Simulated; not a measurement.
A rate constant, worked out

An elementary step of GaNH6, singlet (GaH₃ + NH₃ → GaNH₄ ([NH2][GaH2]) + H₂; Ga–H, H–N broken or loosened, Ga–N, H–H formed or tightened). The start structure is the complex of the reactants, bound by 1.05 eV, and the electronic barrier above it is 1.680 eV by CCSD(T) at an estimated basis limit (MP2 extrapolated from triple and quadruple zeta, plus CCSD(T) − MP2 in triple zeta). Program: an electronic-structure code. Basis: def2-TZVPP and def2-QZVPP. Cores are frozen in the correlated methods. Filled d shells of the heavier atoms are correlated. The def2 sets are not built for correlating such inner shells, so the correlated values are less sure here. Extrapolation: Hartree–Fock as exp(−7.88 √X), correlation as X^−2.97. Harmonic wavenumbers at PBE0-D4/def2-TZVP, in cm⁻¹:

Start: 114, 332, 375, 376, 675, 675, 747, 751, 751, 1202, 1656, 1656, 1907, 1907, 1924, 3501, 3624, 3624.

Saddle: 1301i, 322, 421, 535, 606, 622, 665, 721, 772, 848, 1395, 1522, 1730, 1816, 1996, 2004, 3559, 3667.

Question: Work out the transition-state-theory rate constant at 500 K from these numbers alone (harmonic vibrations; rotation, path degeneracy and anharmonicity left out), and the Wigner tunnelling factor. Use 1 cm⁻¹ = 1.2398 × 10⁻⁴ eV and k_B = 8.617 × 10⁻⁵ eV/K.

Answer: Zero-point energies, half the sums: start 25797/2 cm⁻¹ = 1.5992 eV; saddle, real modes only, 23201/2 cm⁻¹ = 1.4383 eV.
Barrier with zero-point energy: 1.680 + 1.4383 − 1.5992 = 1.5191 eV.
k_BT = 0.04309 eV, so the barrier is 35.26 k_BT.
Vibrational partition functions from the zero-point level, ln q = −Σ ln(1 − exp(−hν/k_BT)): start 3.329, saddle 2.023.
k = (k_BT/h) exp(ln q‡ − ln q) exp(−E0/k_BT), with log₁₀(k_BT/h in s⁻¹) = 13.02: log₁₀ k = 13.02 + (-1.306 − 35.26)/2.3026 = -2.86, so k ≈ 1 × 10^(-3) s⁻¹.
Wigner factor: 1 + (hν‡/k_BT)²/24 = 1 + (3.74)²/24 = 1.58. A change of 1 kcal/mol (0.043 eV) in the barrier would change k by a factor of 2.7 at this temperature.

The T1 diagnostic stays at or below 0.014.

The step is the kind of exchange with an N–H group that builds nitride films in atomic layer and chemical vapour deposition.

Labels in which every atom is bracketed show which atoms are joined, not bond orders.

For scale, one of the runs: CCSD(T)/def2-TZVPP, 163 basis functions, launched by `dft run in.yaml --threads 2 --pin off --events-out ev --progress --plain --max-ram 4352MiB`. Time: 17 s of wall clock on 2 CPU threads of an Intel Xeon Platinum 8488C; the host was shared. Peak host memory: 1.3 GiB.
